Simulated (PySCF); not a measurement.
# How exact exchange moves a shielding

Molecule: SMILES BC[Si@H](P)Cl, CH$_{7}$BClPSi.

Geometry:
```tsv
atom	x (Å)	y (Å)	z (Å)
B1	-1.254	-0.708	-0.671
C2	-0.686	-2.141	-0.615
Si3	1.016	-2.084	0.193
P4	2.411	-0.821	-1.047
Cl5	1.791	-4.011	0.196
H6	-1.888	-0.255	0.254
H7	-1.012	0.013	-1.613
H8	-0.494	-2.589	-1.604
H9	-1.262	-2.833	0.022
H10	0.913	-1.660	1.617
H11	3.452	-0.866	-0.070
H12	1.856	0.397	-0.537
```

GIAO shieldings (ppm, equivalent atoms averaged) in PySCF on the PBE0-D3(BJ)/def2-SVP geometry, basis pcSseg-2, gas phase, non-relativistic:

```tsv
functional	exact exchange (%)	σ(B1)	σ(C2)	σ(Si3)	σ(Cl5)
BLYP	0	4.8	130.7	293.6	882.8
BP86	0	7.5	134.8	306.9	891.4
PBE	0	5.3	134.4	309.1	890.0
B3LYP	20	9.8	138.3	309.1	909.4
mPW1PW91	25	13.1	143.8	325.9	923.7
BHandHLYP	50	18.1	147.8	332.0	941.0
HF	100	35.1	162.3	374.1	983.8
```

Q: Fit each shielding as a line in the percentage of exact exchange.

A: σ(B1) = 5.4 + 0.29 x (rms 1.2 ppm); σ(C2) = 133.7 + 0.29 x (rms 1.7 ppm); σ(Si3) = 302.1 + 0.70 x (rms 6.1 ppm); σ(Cl5) = 890.6 + 0.96 x (rms 4.8 ppm). The functionals also differ in their semilocal parts, which the line can't hold; Hartree–Fock has no correlation at all.

Q: What does the line predict for PBE0 (25 %), and what does the run give?

A: σ(B1): 12.6 predicted, 12.3 computed; σ(C2): 140.9 predicted, 143.7 computed; σ(Si3): 319.6 predicted, 327.7 computed; σ(Cl5): 914.6 predicted, 922.9 computed ppm.

Timing: 8 timed runs behind this (inputs of 12 atoms) needed 30 to 54 s of wall time each (median 45 s), on one thread of Arm Neoverse V1. Among them: HF/pcSseg-2 NMR shielding, 30 s; B3LYP/pcSseg-2 NMR shielding, 44 s; mPW1PW91/pcSseg-2 NMR shielding, 45 s; PBE0/pcSseg-2 NMR shielding, 45 s; BLYP/pcSseg-2 NMR shielding, 54 s; PBE/pcSseg-2 NMR shielding, 54 s. This isn't a like-for-like benchmark. The hosts were shared, so the times are rough.
